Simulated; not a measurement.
Cn I, 112 electrons, occupied as [Rn] 5f13 6d10 7s1 7p2 (a chosen configuration; the ground configuration is not known).

Method: scalar-relativistic Kohn-Sham, PBE, spin-polarised, spherical densities, finite nucleus; open shells are filled with parallel spins first (spin-orbit coupling, left out, can overturn this in heavy ions); Fermi nuclear charge, rms radius 6.07 fm (estimated from 0.836 A^(1/3) + 0.57 fm); computed with a radial shooting solver on a logarithmic mesh with Libxc functionals.

Energy parts (eV):
part                       energy
total                 -1276375.20
kinetic                1688969.62
electron-nucleus      -3400185.61
Hartree                 453393.71
exchange-correlation    -18552.92

Orbitals (lengths in bohr, moments of r in powers of bohr; <r^-3> diverges for s and p1/2):
orbital,occ.,eigenvalue (eV),<r>,<r^4>,<r^-3>
1s up,1,-192162.2,0.009809,6.223e-08,-
1s down,1,-192162.1,0.009809,6.223e-08,-
2s up,1,-39125.01,0.04119,7.572e-06,-
2s down,1,-39124.99,0.04119,7.572e-06,-
2p up,3,-29403.54,0.04156,9.214e-06,116100
2p down,3,-29403.51,0.04156,9.214e-06,116100
3s up,1,-10491.21,0.1076,0.0002699,-
3s down,1,-10490.93,0.1076,0.0002699,-
3p up,3,-7897.776,0.1173,0.0004015,30560
3p down,3,-7897.455,0.1173,0.0004015,30560
3d up,5,-6321.347,0.1083,0.0003246,2681
3d down,5,-6321.084,0.1083,0.0003245,2681
4s up,1,-3001.340,0.2295,0.005037,-
4s down,1,-3001.139,0.2295,0.005037,-
4p up,3,-2162.129,0.2577,0.008205,8873
4p down,3,-2161.964,0.2577,0.008203,8873
4d up,5,-1562.385,0.2662,0.009994,734.1
4d down,5,-1562.198,0.2662,0.009991,734.1
4f up,7,-1005.747,0.2527,0.009085,172.3
4f down,7,-1005.463,0.2527,0.009081,172.3
5s up,1,-784.7669,0.4528,0.07274,-
5s down,1,-784.0330,0.4527,0.07267,-
5p up,3,-505.3862,0.5238,0.1328,2539
5p down,3,-504.4882,0.5237,0.1327,2541
5d up,5,-286.7269,0.5900,0.2261,186.1
5d down,5,-285.7680,0.5900,0.2263,186.2
5f up,7,-86.2856,0.7005,0.5354,32.16
5f down,6,-85.3639,0.7011,0.5378,32.13
6s up,1,-146.9635,0.9191,1.236,-
6s down,1,-146.2907,0.9200,1.240,-
6p up,3,-70.5803,1.148,3.146,522.1
6p down,3,-70.1122,1.147,3.123,521.0
6d up,5,-15.0074,1.638,16.39,22.39
6d down,5,-14.2496,1.615,15.24,23.04
7s up,1,-14.2352,2.301,54.36,-
7s down,0,-12.7940,2.281,52.92,-
7p up,2,-3.5332,3.673,418.0,35.70

The highest occupied level is 7p up at -3.533 eV. The configuration is held as typed, so some empty levels lie below it. The electron density at the nucleus is 4.054e+07 e/bohr^3 (large components only).

The calculation behind this took 0.36 s of wall time on one thread (processor not recorded).
